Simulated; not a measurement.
Reaction (formal exchange of groups at the Si–Al bond): `C[SiH](S)[AlH][OH]` + `CF` → `C[SiH](S)CF` + `[OH][AlH2]`

Isolated molecules relaxed with PBE0-D4/def2-TZVP; ΔE leaves out vibrations. CCSD(T)/CBS adds triple-zeta CCSD(T) − MP2 to the extrapolated MP2 energy (def2 sets, frozen cores). This one scheme is used for every species. Functionals use def2-TZVPP. One conformer a species, not always the lowest. Close contacts that the SMILES don't draw, and that count in the energies: Al···S 2.63 Å in `C[SiH](S)[AlH][OH]`.

| level | ΔE (kJ/mol) | difference from CCSD(T)/CBS |
| --- | --- | --- |
| ωB97X-V | 5.4 | -4.3 |
| B2PLYP | 5.3 | -4.4 |
| PBE0 | 21.5 | 11.8 |
| HF/def2-TZVPP | -10.8 | -20.5 |
| MP2/def2-TZVPP | 8.1 | -1.6 |
| SCS-MP2/def2-TZVPP | 4.0 | -5.7 |
| CCSD/def2-TZVPP | 6.6 | -3.1 |
| HF/def2-QZVPP | -11.7 | -21.4 |
| SCS-MP2/def2-QZVPP | 3.0 | -6.7 |
| HF/CBS(def2) | -11.9 | -21.6 |
| CCSD(T)/CBS | 9.7 | 0 |

Largest T1 diagnostic among the species: 0.012.

In def2-TZVPP, CCSD(T) changes the Hartree–Fock value by +21.5 kJ/mol (the triples alone add +4.1 kJ/mol) and MP2 changes it by +18.9 kJ/mol. From PBE to PBE0 (25 % exact exchange), in def2-TZVPP and without D4, ΔE moves by −3.1 kJ/mol.

CCSD(T)/CBS has its own doubt, a few kJ/mol and more with outer-core shells, so smaller differences from it don't rank the levels.

Wall times of runs on species here (5 to 12 atoms): PBE0-D4/def2-TZVPP single point (4 runs), 0.55 to 4.2 s each; CCSD(T)/def2-TZVPP single point (4 runs), 1.5 s to 3.9 min each. They ran on 2 to 4 threads of Arm Neoverse V2 (where recorded). Some hosts were shared with other jobs. The program was a development build.
